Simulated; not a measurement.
Input:

Input:
```yaml
crystal:
  periodic: [false, false, false]
  atoms:
    - {symbol: La, position_ang: [-0.00000000, -0.00000000, -0.28495569]}
    - {symbol: F, position_ang: [0.00000000, 0.00000000, 1.80471940]}
basis:
  gaussian:
    orbitals: def2-TZVP
hamiltonian:
  xc: {name: SVWN5}
relax: {f_tol: 0.003, max_steps: 100}
```

### Question
What final total energy does it print?

### Answer
-130.78112 Eh (SVWN5/def2-TZVP). The basis has 71 functions.
